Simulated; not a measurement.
Input (r2SCAN/def2-TZVPD):

Input:
```yaml
crystal:
  periodic: [false, false, false]
  atoms:
    - {symbol: Cl, position_ang: [-0.00000000, -0.00000000, -1.35530721]}
    - {symbol: Cl, position_ang: [0.00000000, 0.00000000, 1.35530721]}
basis:
  gaussian:
    orbitals: def2-TZVPD
hamiltonian:
  xc: {name: r2SCAN}
total_charge: -1
magnetization: {spin_polarized: true, initial_magnetization: 1}
output: {forces: true}
```

Output:

```
WARN dft: RAYON_NUM_THREADS=1 ignored (pool sized by the plan → 1); use --threads N
Functional definition: r2SCAN
integrals: 0.02 GiB planned
560 factors; their error is unknown
mean field: 0.26 GiB planned
mean field evaluation 1: about -25045.3345 eV, gradient 1.3e1 eV
mean field evaluation 2: about -25045.1822 eV, gradient 1.5e1 eV
mean field evaluation 4: about -25046.1500 eV, gradient 6.6e-1 eV
mean field evaluation 8: about -25046.1464 eV, gradient 3.1e-2 eV
mean field evaluation 16: about -25044.6437 eV, gradient 5.7e0 eV
mean field -25046.14644701 eV, -920.4289050397 hartree, gradient 7.4e-6 eV, S^2 0.754678; 0 other end points of the search recorded, 0 dependent functions left out
the calculation of the forces begins
reference -25046.14648464 eV, -920.4289064226 hartree; 18, 17 occupied and 74, 75 virtual orbitals, 560 factors
Total energy: -25046.14648464 eV, -920.4289064226 hartree
Atom 0 at    -0.000000    -0.000000    -1.355307 Å, force     0.000000     0.000000     0.103983 eV/Å
Atom 1 at     0.000000     0.000000     1.355307 Å, force    -0.000000    -0.000000    -0.103983 eV/Å
Dipole moment:     0.000000    -0.000000    -0.000000 e Å
```
